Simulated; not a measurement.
Saddle height: PBE against PBE0 for 19 period-3 main-group species (kcal/mol; each level at its own relaxed geometries; where no basis is named, def2-TZVP; DFT functionals carry a dispersion term only where D3 is named).

```tsv
species	quantity	PBE	PBE0	PBE − PBE0
C2H3FSi (SMILES FC#C[SiH3]), singlet	C2v saddle (; mode on H atoms) above the C3v minimum	76.4	79.8	-3.4
Si(CH3)2, singlet	C2h saddle (linear; mode on H/C atoms) above the C2 minimum	77.2	80.3	-3.1
C2H2F2Si (SMILES FC1=C[Si@@H]1F), singlet	Cs saddle (; mode on H atoms) above the C1 minimum	27.3	29.1	-1.8
SiH(CH3)3, singlet	Cs saddle (tetrahedral; mode on H atoms) above the C3v minimum	1.4	1.4	-0.1
H6S2Si2 (SMILES [SiH3]SS[SiH3]), singlet	C2h saddle (; mode on H/S atoms) above the C2 minimum	3.6	3.7	-0.1
SiH2(CH3)2, singlet	Cs saddle (tetrahedral; mode on H atoms) above the C2v minimum	1.4	1.5	-0.1
SiF2(OH)2, singlet	Cs saddle (tetrahedral; mode on H atoms) above the C1 minimum	1.6	1.6	0.0
C2H5ClSi2 (SMILES [SiH3][SiH2]C#CCl), singlet	Cs saddle (; mode on H atoms) above the Cs minimum	1.0	1.1	0.0
CH6F2Si2 (SMILES F[SiH](F)C[SiH3]), singlet	C1 saddle (; mode on H atoms) above the C1 minimum	0.8	0.8	0.0
SiH2(SiH3)2, singlet	Cs saddle (tetrahedral; mode on H atoms) above the C2v minimum	0.9	0.9	0.0
Si(SiH3)4, singlet	saddle (tetrahedral; mode on H atoms) above the Td minimum	0.7	0.7	0.0
Cl2H4OSi2 (SMILES O[Si]([SiH3])(Cl)Cl), singlet	Cs saddle (; mode on H atoms) above the Cs minimum	1.0	1.0	0.0
SiO(CH3)2, singlet	Cs saddle (trigonal planar; mode on H atoms) above the C2v minimum	0.3	0.3	0.0
SiH(SiH3)3, singlet	Cs saddle (tetrahedral; mode on H atoms) above the C3v minimum	0.8	0.8	0.0
C2H8Al2, singlet	Cs saddle (; mode on H atoms) above the C1 minimum	1.4	1.3	+0.1
CH6OSi (SMILES CO[SiH3]), singlet	Cs saddle (; mode on H atoms) above the Cs minimum	1.3	1.2	+0.1
S(SiH3)2, singlet	Cs saddle (bent, 98°; mode on H atoms) above the C2v minimum	0.5	0.4	+0.1
H4S2Si2 (SMILES [SiH2]1[SiH2]SS1), singlet	C2v saddle (; mode on H/S atoms) above the C2 minimum	1.1	1.0	+0.2
C2H7AlO (SMILES CC[O][AlH2]), singlet	Cs saddle (; mode on H/O atoms) above the C1 minimum	2.2	1.8	+0.4
```

Over these rows PBE lies above PBE0 in 5 and below it in 6. Mean signed difference -0.41 kcal/mol (median -0.03), mean absolute 0.50 kcal/mol. Range: -3.4 (C2H3FSi (SMILES FC#C[SiH3]), singlet) to +0.4 (C2H7AlO (SMILES CC[O][AlH2]), singlet); nearest: SiF2(OH)2, singlet; C2H5ClSi2 (SMILES [SiH3][SiH2]C#CCl), singlet; CH6F2Si2 (SMILES F[SiH](F)C[SiH3]), singlet; SiH2(SiH3)2, singlet; Si(SiH3)4, singlet; Cl2H4OSi2 (SMILES O[Si]([SiH3])(Cl)Cl), singlet; SiO(CH3)2, singlet; SiH(SiH3)3, singlet.

Energies are electronic, between relaxed structures, without zero-point terms. PBE0 is itself an approximate functional, so these are differences between two approximations. At the linear Si(CH3)2 saddle two electrons share two near-degenerate Si p orbitals, a singlet that one determinant describes poorly, so that height is rough at both levels. How the rows were picked: each rests on the lowest structure that PBE0 found for a species, and only if it has the bonds drawn (isomer and cluster sets apart). 43 such values of this class stand on points that pass the checks (modes over 15 cm⁻¹, clear bonding, and, where defined, T1 under 0.022 for singlets or 0.03 for open shells and <S²> within 0.1 of the pure value); species with a large T1 in CCSD(T) are not taken. For 37 of them PBE reaches like points (same bonds, angles within 12°, torsions within 30°, angle sums at three-coordinate atoms within 8°) that pass too; the other 6 are left out, so the spread may be understated. These 19, one a species, are a random draw from those not tabulated elsewhere. Differences are taken before rounding.
